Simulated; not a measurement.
Results of a calculation; reference values are marked as such.
Problem. Coulomb parameter of the 6d shell of the seaborgium ion Sg2+ in the model configuration [Rn] 5f14 6d2.5 7s1.5, as a second difference U = [E(n + 0.5) + E(n - 0.5) - 2 E(n)] / (0.5)^2 with all orbitals relaxed. "Bare": the charge of the atom changes with n. "Screened": the 7s shell takes up the change at fixed total charge, which measures U(6d,6d) + U(7s,7s) - 2 U(6d,7s). Level of theory: Dirac Kohn-Sham, BLYP, spin-unpolarised, spherical densities, point nucleus; open shells are shared between the two j in proportion to 2j + 1 (a radial shooting solver on a logarithmic mesh with Libxc functionals). Estimate both.

Solution. U(bare) = 9.937 eV, U(screened by 7s) = 0.413 eV.

Cost: 5 timed runs behind this needed 0.31 s of wall time each, on one thread (processor not recorded).
